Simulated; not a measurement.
Species: Fm IV. Configuration: [Rn] 5f10 6f1 (not the ground configuration). All-electron calculation, scalar-relativistic Kohn-Sham, PBE, spin-polarised, spherical densities, finite nucleus; open shells are filled with parallel spins first (spin-orbit coupling, left out, can overturn this in heavy ions); Fermi nuclear charge, rms radius 5.89 fm (estimated from 0.836 A^(1/3) + 0.57 fm). Program: a radial shooting solver on a logarithmic mesh with Libxc functionals.

Radial electron density D(r) = 4 pi r^2 rho(r):

r (bohr),D(r) (e/bohr),spin D(r)
0.0005007,14.68,-0.0000182
0.0006951,22.30,-0.0000274
0.0009572,32.93,-0.0000399
0.001329,47.98,-0.0000571
0.00183,67.20,-0.0000780
0.00254,91.07,-0.000102
0.003526,116.6,-0.000126
0.004856,137.8,-0.000146
0.006741,148.6,-0.000170
0.009284,144.2,-0.000232
0.01289,131.6,-0.000427
0.01789,133.2,-0.000882
0.02464,164.5,-0.00159
0.0342,199.5,-0.00204
0.0471,187.8,0.00137
0.06538,159.8,0.0321
0.09076,187.3,0.184
0.125,183.5,0.614
0.1735,128.3,1.22
0.2389,145.4,1.13
0.3317,111.7,0.119
0.4605,55.39,0.709
0.6341,50.42,3.62
0.8803,32.00,4.69
1.212,17.52,2.79
1.683,7.528,0.828
2.336,1.599,0.217
3.217,0.3523,0.249
4.466,0.2726,0.271
6.15,0.1059,0.106
8.538,0.01112,0.0111
11.85,0.0001794,0.000179

D(r) has 4 maxima, at r = 0.00719, 0.0373, 0.106, 0.255 bohr, and minima at 0.0150, 0.0659, 0.184 bohr, inside which lie 1.81, 10.69, 30.17 electrons.

Cost: the calculation behind this took 0.36 s on one thread (processor not recorded).
